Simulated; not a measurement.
All-electron atom: Tc3+ in [Ar] 3d10 4s2 4p5 4d4 5d1 (not the ground configuration).

Method: scalar-relativistic Kohn-Sham, BLYP, spin-polarised, spherical densities, finite nucleus; open shells are filled with parallel spins first (spin-orbit coupling, left out, can overturn this in heavy ions); Fermi nuclear charge, rms radius 4.4112 fm; computed with a radial shooting solver on a logarithmic mesh with Libxc functionals.

Energy parts (eV):
| part | energy |
|---|---|
| total | -116518.751 |
| kinetic | 120321.127 |
| electron-nucleus | -279196.201 |
| Hartree | 45828.633 |
| exchange-correlation | -3472.310 |

Orbitals (lengths in bohr, moments of r in powers of bohr; <r^-3> diverges for s and p1/2):
\begin{tabular}{lrrr}
orbital & occ. & eigenvalue (eV) & <r^-3> \\ \hline
1s up & 1 & -20914.92 & - \\
1s down & 1 & -20914.73 & - \\
2s up & 1 & -3020.315 & - \\
2s down & 1 & -3019.499 & - \\
2p up & 3 & -2708.026 & 2770 \\
2p down & 3 & -2707.313 & 2771 \\
3s up & 1 & -560.2931 & - \\
3s down & 1 & -559.7019 & - \\
3p up & 3 & -457.8201 & 468.9 \\
3p down & 3 & -457.1542 & 468.5 \\
3d up & 5 & -291.9256 & 62.78 \\
3d down & 5 & -291.0228 & 62.78 \\
4s up & 1 & -114.4519 & - \\
4s down & 1 & -110.0257 & - \\
4p up & 3 & -85.7228 & 74.66 \\
4p down & 2 & -81.2262 & 75.25 \\
4d up & 4 & -43.9956 & 6.691 \\
4d down & 0 & -39.9779 & 6.389 \\
5s up & 0 & -32.4818 & - \\
5s down & 0 & -31.0558 & - \\
5p up & 0 & -25.3751 & 12.61 \\
5d up & 1 & -15.9619 & 1.094 \\
4f up & 0 & -13.4297 & 0.1379 \\
\end{tabular}

The highest occupied level is 5d up at -15.962 eV. The configuration is held as typed, so some empty levels lie below it. Summed over all electrons, <r^2> = 39.38 bohr^2, which gives a Langevin (diamagnetic) susceptibility term of -31.2 x 10^-6 cm^3/mol. The density falls to 0.001 e/bohr^3 at r = 4.52 bohr. The electron density at the nucleus is 1.023e+05 e/bohr^3 (large components only).

Timing: the calculation behind this took 0.22 s on one thread (processor not recorded).
